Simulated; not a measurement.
Which method gave which barrier?

Saddle point of CH$_{16}$OSi$_{5}$, closed shell (Si₄H₁₀ ([SiH3][SiH]([SiH3])[SiH3]) + CH₆OSi ([CH3][O][SiH3]) → Si₅H₁₂ ([SiH3][Si]([SiH3])([SiH3])[SiH3]) + CH₄O ([CH3][OH]); bonds formed: Si1–Si5, O2–H4; bonds broken: Si1–O2, H4–Si5), PBE0-D4/def2-TZVP structure:

Si1  (0.264, 2.035, -0.563)
O2  (0.981, 0.824, -1.734)
C3  (2.273, 0.933, -2.374)
H4  (0.759, -0.018, -1.192)
Si5  (-0.525, -0.494, 0.491)
Si6  (-2.665, -1.091, -0.218)
Si7  (0.609, -2.505, 0.867)
Si8  (-0.768, 0.422, 2.620)
H9  (0.755, 3.135, -1.457)
H10  (-1.197, 2.259, -0.479)
H11  (1.026, 2.201, 0.696)
H12  (2.379, 1.963, -2.707)
H13  (2.285, 0.256, -3.225)
H14  (3.060, 0.681, -1.663)
H15  (-3.479, 0.130, -0.489)
H16  (-3.412, -1.915, 0.776)
H17  (-2.601, -1.870, -1.489)
H18  (0.782, -3.259, -0.410)
H19  (1.979, -2.235, 1.395)
H20  (-0.068, -3.418, 1.832)
H21  (0.561, 0.549, 3.284)
H22  (-1.654, -0.377, 3.514)
H23  (-1.345, 1.796, 2.524)
(Å)

Program: an electronic-structure code. Basis: def2-TZVPP, with def2-QZVPP for the basis limit. Cores are frozen in the correlated methods. Extrapolation: Hartree–Fock as exp(−7.88 √X), correlation as X^−2.97. Four methods, as single points on the PBE0-D4 structures, gave these electronic barriers from the start structure: 188.7, 196.0, 210.8, 289.3 kJ/mol.

(1) The methods were, in alphabetical order, BLYP-D4, CCSD(T), HF, r2SCAN-D4. Which gave which? (A judgement: the text doesn't fix the answer.)

No T1 diagnostic of these runs exceeds 0.014.

Answers

(1) The calculation gives: r2SCAN-D4 188.7; BLYP-D4 196.0; CCSD(T) 210.8; HF 289.3 kJ/mol. For comparison, CCSD(T) at an estimated basis limit (MP2 extrapolated from triple and quadruple zeta, plus CCSD(T) − MP2 in triple zeta) gives 209.5 kJ/mol.

Labels in which every atom is bracketed show which atoms are joined, not bond orders.

For scale, one of the runs: CCSD(T)/def2-TZVPP, 496 basis functions, launched by `dft run in.yaml --threads 4 --pin off --events-out ev --progress --plain --max-ram 46080MiB --backend cuda --devices 0, --max-vram 37GiB`. Time: 35 s of wall clock on 4 CPU threads of an AMD EPYC 7R13 and a share of one NVIDIA H100; the host was shared. Peak host memory: 1.3 GiB.
